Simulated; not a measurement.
Reactions of Br₃Ga (`[Br][Ga]([Br])[Br]`).

Calculated with an electronic-structure code (gas phase, PBE0-D4/def2-TZVP geometries, no zero-point term in ΔE). CBS: MP2 limit from def2 TZ/QZ plus the TZ coupled-cluster correction, frozen cores. This one scheme is used for every species, atoms too. DFT in def2-TZVPP. B3LYP here is the variant with VWN-RPA as its local correlation; programs differ in this. Open shells (•) are unrestricted, without spin–orbit coupling. Spin–orbit coupling would lower the free atoms: clearly for Br, Ga. Bonds to Br, Ga are less sure, by a few kJ/mol each and by 10 to 20 or more in all where they break to atoms, as the def2 sets lack core-valence functions. Scalar relativity is left out up to krypton. Each species was taken in one conformer, which may not be the lowest.

| reaction | B3LYP-D4 (eV) | revPBE-D4 (eV) | CCSD(T)/CBS(def2) (eV) |
| --- | --- | --- | --- |
| `[Br][Ga]([Br])[Br]` + silanol → `[SiH3][O][Ga]([Br])[Br]` + HBr | 0.55 | 0.59 | 0.53 |
| `[Br][Ga]([Br])[Br]` + dimethylamine → `C[N](C)[Ga]([Br])[Br]` + HBr | 0.77 | 0.74 | 0.68 |
| `[Br][Ga]([Br])[Br]` + H₂ → `[Br][GaH][Br]` + HBr | 1.03 | 1.04 | 1.03 |
| `[Br][Ga]([Br])[Br]` + NH₃ → `[NH2][Ga]([Br])[Br]` + HBr | 0.84 | 0.84 | 0.78 |
| `[Br][Ga]([Br])[Br]` + H₂O → `[OH][Ga]([Br])[Br]` + HBr | 0.70 | 0.68 | 0.71 |
| `[Br][Ga]([Br])[Br]` + H–F → `[F][Ga]([Br])[Br]` + HBr | 0.47 | 0.48 | 0.54 |
| `[Br][Ga]([Br])[Br]` → 3 Br• + Ga• | 9.64 | 9.77 | 10.29 |
| `[Br][Ga]([Br])[Br]` + HCl → `[Cl][Ga]([Br])[Br]` + HBr | 0.13 | 0.12 | 0.14 |

Largest T1 diagnostic: 0.013, for Ga•.

Wall-clock times of runs on species here (2 to 12 atoms): revPBE-D4/def2-TZVPP single point (16 runs), 0.1 to 5 s each on 2 to 4 threads, plus one NVIDIA H100 GPU for one of the runs; PBE0-D4/def2-TZVP vibrational analysis (16 runs), 0.15 s to 3.1 min each on 2 to 4 threads, plus one NVIDIA H100 GPU for 3 of the runs. They ran on various AMD EPYC and Arm Neoverse processors (where recorded). Some hosts and some GPUs were shared, so the times are rough. The program was a development build.
